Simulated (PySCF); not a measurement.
## AtF⁺: from constants to spectrum

PBE0 constants of AtF⁺, ²Π (doublet), unpaired electrons π ↑ (PySCF, scalar-relativistic core potentials, basis sets At def2-SVP with ECP60, F def2-SVP; masses 209.9871 and 18.9984 u):

| Property | Result |
| --- | --- |
| ωe | 663.2 cm⁻¹ |
| ωexe | 2.74 cm⁻¹ |
| Be | 0.24765 cm⁻¹ |
| αe | 0.00129 cm⁻¹ |
| D (centrifugal) | 1.38e-07 cm⁻¹ |

Q: Give the vibrational terms G(v) and spacings up to v = 6.

A: G(v) = ωe(v+½) − ωexe(v+½)².

```json
{"v": "0", "G(v) (cm⁻¹)": "330.9", "G(v) − G(v−1)": "", "Bv (cm⁻¹)": "0.2470"}
{"v": "1", "G(v) (cm⁻¹)": "988.6", "G(v) − G(v−1)": "657.7", "Bv (cm⁻¹)": "0.2457"}
{"v": "2", "G(v) (cm⁻¹)": "1640.9", "G(v) − G(v−1)": "652.2", "Bv (cm⁻¹)": "0.2444"}
{"v": "3", "G(v) (cm⁻¹)": "2287.6", "G(v) − G(v−1)": "646.8", "Bv (cm⁻¹)": "0.2431"}
{"v": "4", "G(v) (cm⁻¹)": "2928.9", "G(v) − G(v−1)": "641.3", "Bv (cm⁻¹)": "0.2418"}
{"v": "5", "G(v) (cm⁻¹)": "3564.7", "G(v) − G(v−1)": "635.8", "Bv (cm⁻¹)": "0.2406"}
{"v": "6", "G(v) (cm⁻¹)": "4195.0", "G(v) − G(v−1)": "630.3", "Bv (cm⁻¹)": "0.2393"}
```

Spin–orbit coupling is left out, which matters for elements this heavy, above all for dissociation energies. The state was picked by a PBE0 search and need not be the measured ground state.
